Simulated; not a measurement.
Reactions of C$_{2}$H$_{8}$GaN (`C[CH2][GaH][NH2]`).

Gas-phase electronic energies from the program, PBE0-D4/def2-TZVP geometries. CCSD(T)/CBS is the MP2 limit (def2-TZVPP, def2-QZVPP) plus CCSD(T) − MP2 in def2-TZVPP, frozen cores. This one scheme is used for every species, atoms too. Functionals use def2-TZVPP. B3LYP here is the variant with VWN-RPA as its local correlation; programs differ in this. No spin–orbit coupling; open shells (•) take unrestricted orbitals. Spin–orbit coupling would lower the free atoms: a little for F. Elements past krypton have def2 core potentials. Bonds to Ga, Sn, W are less sure, by a few kJ/mol each and by 10 to 20 or more in all where they break to atoms, as the def2 sets lack core-valence functions. Scalar relativity is left out up to krypton. Each species was taken in one conformer, which may not be the lowest.

```csv
reaction,PBE0-D4 (eV),ωB97M-V (eV),B3LYP-D4 (eV)
`C[CH2][GaH][NH2]` + `CCF` → `C[CH](F)[GaH][NH2]` + ethane,0.13,0.12,0.10
`C[CH2][GaH][NH2]` + F• → `C[CH2][Ga][NH2]`• + H–F,-2.34,-2.31,-2.35
`C[CH2][GaH][NH2]` + `[SiH3][O][Sn][Cl]` → `[NH2][GaH][O][SiH3]` + `C[CH2][Sn][Cl]`,0.31,0.33,0.35
`C[CH2][GaH][NH2]` + `[NH]=[W](=[NH])([OH])[OH]` → `C[O][W](=[NH])(=[NH])[OH]` + `[CH3][GaH][NH2]`,0.36,0.36,0.29
`C[CH2][GaH][NH2]` + `C=N` → `N=[CH][GaH][NH2]` + ethane,-0.05,-0.06,-0.07
`C[CH2][GaH][NH2]` + `[AlH3]` → `[NH2][GaH][AlH2]` + ethane,-0.54,-0.42,-0.48
`C[CH2][GaH][NH2]` + `F[SiH2][SiH3]` → `CC[SiH](F)[SiH3]` + `[NH2][GaH2]`,-0.23,-0.24,-0.21
`C[CH2][GaH][NH2]` + HCl → `[NH2][GaH][CH2]Cl` + CH₄,0.13,0.12,0.08
`C[CH2][GaH][NH2]` + `OC(O)F` → `CCC(O)(O)F` + `[NH2][GaH2]`,-0.04,-0.10,-0.02
`C[CH2][GaH][NH2]` + `CBBO` → `CBBOC` + `[CH3][GaH][NH2]`,0.36,0.34,0.30
```

(1) Give the CCSD(T)/CBS values in the same order. (Estimate.)

Largest T1 diagnostic: 0.020, for `[NH]=[W](=[NH])([OH])[OH]`.

Answers

(1) The program gave: 0.15, -2.36, 0.35, 0.38, -0.02, -0.41, -0.15, 0.15, -0.01, 0.38 eV.

Wall-clock times of runs on species here (2 to 14 atoms): PBE0-D4/def2-TZVPP single point (26 runs), 0.15 to 8 s each on 2 to 4 threads, plus one NVIDIA H100 GPU for one of the runs; PBE0-D4/def2-TZVP vibrational analysis (23 runs), 1.2 s to 4.4 min each on 2 to 4 threads, plus one NVIDIA H100 GPU for one of the runs. They ran on various AMD EPYC, Arm Neoverse and Intel Xeon processors (where recorded). Some hosts and some GPUs were shared, so the times are rough. The program was a development build.
